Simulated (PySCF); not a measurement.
From computed data to an observable: chemical shift, span and skew from a shielding tensor

C5H6O2, SMILES C1=C(CC=O)CO1. Atoms are numbered in the order given.

```xyz
13

O      2.6938     0.6447    -0.7778
C      1.9267    -0.1212    -0.2637
C      0.9525     0.2433     0.8372
C     -0.4419    -0.0297     0.4187
C     -1.4201    -0.9211     0.6621
O     -2.3622    -0.4505    -0.2129
C     -1.3971     0.5695    -0.5842
H      1.8576    -1.1915    -0.5950
H      1.1920    -0.3758     1.7191
H      1.1152     1.3006     1.1005
H     -1.6176    -1.7906     1.2941
H     -1.7892     1.5749    -0.3650
H     -1.1309     0.4841    -1.6495
```
Charge 0, spin multiplicity 1.

Geometry optimised at PBE0-D3(BJ)/def2-SVP. This is a generated structure with no PubChem entry under its InChIKey; it may be hypothetical. Other conformers were not sampled.

GIAO shieldings from PBE/pcSseg-1 (PySCF), non-relativistic, no solvent. The symmetric part of the tensor of C2 has the principal values -101.6, -21.9, 74.8 ppm. The same nucleus in TMS has σ = 182.0 ppm at this level (PySCF, at its B3LYP-D3(BJ)/def2-TZVP geometry).

**Question.** Work out the isotropic shielding, the ¹³C shift against TMS, the span and the skew.

**Answer.** 
σ(iso) = (σ11 + σ22 + σ33)/3 = -16.2 ppm. δ = σ(ref) − σ(iso) = 182.0 − (-16.2) = 198.2 ppm.
Span Ω = σ33 − σ11 = 176.4 ppm. Skew κ = 3(σ(iso) − σ22)/Ω = 0.10. Tumbling in solution averages the tensor to δ; in a static solid the shielding alone would spread this spin-1/2 line over Ω.
